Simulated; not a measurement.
The americium ion Am87+, 8 electrons, occupied as [He] 2s2 2p4. Calculated with a radial shooting solver on a logarithmic mesh with Libxc functionals: scalar-relativistic Kohn-Sham, BLYP, spin-polarised, spherical densities, finite nucleus; open shells are filled with parallel spins first (spin-orbit coupling, left out, can overturn this in heavy ions); Fermi nuclear charge, rms radius 5.9048 fm.

Unscreened Slater integrals over Kohn-Sham orbitals (eV). They are taken over the spin-up orbitals.

integral,value
"F0(2p,2p)",497.18
"F2(2p,2p)",233.83
"F0(2p,2s)",474.33
"G1(2p,2s)",276.20
"F0(2p,1s)",681.07
"G1(2p,1s)",129.37
"F0(2s,2s)",461.39
"F0(2s,1s)",662.08
"G0(2s,1s)",73.204
"F0(1s,1s)",2016.8

Derived for the open shells (J is the average intra-shell exchange parameter used in DFT+U). 2p: J = F2/5 = 46.77 eV.

Run time: the calculation behind this needed 0.11 s of wall time on one thread (processor not recorded).
